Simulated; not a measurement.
Basis-set extrapolation for C3H5ClOSi (`O[SiH](Cl)C1=CC1`) (PBE0-D4/def2-TZVP geometry, frozen core, the Gaussian-basis code of the program). Multiplicity 1, RHF reference.

```json
{"": "HF", "def2-TZVPP": "-939.938934", "def2-QZVPP": "-939.969504"}
{"": "MP2 correlation", "def2-TZVPP": "-1.019899", "def2-QZVPP": "-1.099266"}
{"": "CCSD(T) correlation", "def2-TZVPP": "-1.108923", "def2-QZVPP": "not run"}
```

Energies in hartree. Use E(X) = E(∞) + A·exp(−7.88·√X) for Hartree–Fock and E(X) = E(∞) + B·X^(−2.97) for correlation, with X = 3 and 4, and add CCSD(T) minus MP2 of the smaller set to the MP2 limit.

Question: What is the CCSD(T) energy at the basis-set limit?

Answer: HF limit: -939.969504 + (-0.030570) × 0.13774 = -939.97371. MP2 limit: -1.099266 + (-0.079367) × 0.74074 = -1.15806. Higher-order term: -1.108923 − (-1.019899) = -0.08902. Total: -941.22079 hartree, 454.0 kJ/mol below CCSD(T)/def2-TZVPP.

Wall-clock times of runs on this molecule (11 atoms): PBE0-D4/def2-TZVPP single point, 4.9 s; CCSD(T)/def2-TZVPP single point, 5.7 min. They ran on 4 threads of Arm Neoverse V1. The hosts were shared with other jobs. The program was a development build.
